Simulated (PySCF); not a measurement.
Identify the unknown among the candidates.

All candidates are C4H17N3Si3.

| technique | computed result |
| --- | --- |
| Rotational structure | rotational constants A, B, C: 1.292, 0.522, 0.443 GHz [PBE0-D3(BJ)/def2-SVP] |
| 13C NMR | chemical shifts (computed TMS as zero) by class: 49.2 (2 C), 27.1 (2 C) ppm [GIAO CAM-B3LYP/pcSseg-1] |
| NMR, other nuclei | isotropic shieldings of nuclei other than C and H, by class: 204 (1 N), 224 (1 N), 237 (1 N), 375 (1 Si), 379 (1 Si), 396 (1 Si) ppm [GIAO CAM-B3LYP/pcSseg-1] |
| 1H NMR | chemical shifts (computed TMS as zero) by class: 4.82 (2 H), 4.79 (2 H), 4.58 (3 H), 3.10 (4 H), 1.53 (4 H), 0.69 (2 H) ppm [GIAO CAM-B3LYP/pcSseg-1] |
| Dipole | 2.12 D [CAM-B3LYP/pcSseg-1] |

Gas-phase values; electronic properties from PySCF, density fitting. Levels stand in brackets. The structure is a single PBE0-D3(BJ)/def2-SVP conformer in the gas phase; no vibrational or solvent corrections. Each NMR value is the plain mean over a class of atoms that symmetry, rotation or inversion makes alike.

Task: Which candidate is it?
A. `CC(C)[Si@@H]1N[SiH2]N[Si@@H](C)N1`
B. `N[SiH2]N([SiH3])[SiH2]N1CCCC1`
C. `CCC[Si@@H]1N[SiH2]N[Si@@H](C)N1`

Result: B. It is `N[SiH2]N([SiH3])[SiH2]N1CCCC1`. Numbering: `[NH2:1][SiH2:2][N:3]([SiH3:4])[SiH2:5][N:6]1[CH2:7][CH2:8][CH2:9][CH2:10]1`. Its formula, C4H17N3Si3, gives 1 degree of unsaturation: 1 ring and 0 π bonds in the structure found. 4 carbons fall into 2 classes; from least to most shielded: ring sp3 carbon bound to nitrogen [C7/C10] (49.2 ppm, 2 C, up to 2.5 ppm apart in this geometry), ring CH2 carbon [C8/C9] (27.1 ppm, 2 C). Hydrogen classes from least to most shielded: 2 H on an SiH2 silicon, Si5 (4.82 ppm), 2 H on an SiH2 silicon, Si2 (4.79 ppm), 3 H on an SiH3 silicon, Si4 (4.58 ppm), 4 H on 2 like atoms (sp3 carbon bound to nitrogen), C7/C10 (3.10 ppm, a mean of values up to 1.3 ppm apart in this geometry), 4 H on 2 ring CH2 carbons, C8/C9 (1.53 ppm), 2 H on a silicon-bound nitrogen, N1 (0.69 ppm). The other shieldings belong to: 204 ppm, silicon-bound nitrogen [N6]; 224 ppm, nitrogen bridging silicon atoms [N3]; 237 ppm, silicon-bound nitrogen [N1]; 375 ppm, SiH2 silicon [Si5]; 379 ppm, SiH2 silicon [Si2]; 396 ppm, SiH3 silicon [Si4]. The optimised geometry has point group C1 and is an asymmetric top.

The others, at the same levels:
- `CCC[Si@@H]1N[SiH2]N[Si@@H](C)N1` fails: it has 4 carbon classes against 2; its computed 13C shifts are 19.9 (1 C), 18.6 (1 C), 17.5 (1 C), 4.3 (1 C) ppm, 1H shifts are 5.19 (1 H), 5.14 (1 H), 5.05 (1 H), 4.99 (1 H), 1.59 (1 H), 1.44 (1 H), 1.05 (3 H), 0.67 (1 H), 0.57 (1 H), 0.35 (1 H), 0.30 (1 H), 0.21 (3 H), 0.18 (1 H) ppm and rotational constant A is 1.138 GHz (against 1.292 GHz).
- `CC(C)[Si@@H]1N[SiH2]N[Si@@H](C)N1` fails: it has 4 carbon classes against 2; its computed 13C shifts are 18.9 (1 C), 16.6 (1 C), 16.6 (1 C), -1.4 (1 C) ppm, 1H shifts are 5.24 (1 H), 5.11 (1 H), 5.09 (1 H), 4.97 (1 H), 1.10 (3 H), 0.96 (3 H), 0.43 (1 H), 0.31 (1 H), 0.29 (1 H), 0.13 (3 H), 0.04 (1 H) ppm and rotational constant A is 1.161 GHz (against 1.292 GHz).

Wall times with 27 atoms in the input: CAM-B3LYP/pcSseg-1 NMR shielding (3 runs), 3.7 to 5.9 min each; PBE0-D3(BJ)/def2-SVP geometry optimisation (3 runs), 26 to 33 min each. They ran on one thread of AMD EPYC or Intel Xeon at 2.5 GHz. Each time covers all that its run computed. The hosts were shared, so the times are rough.
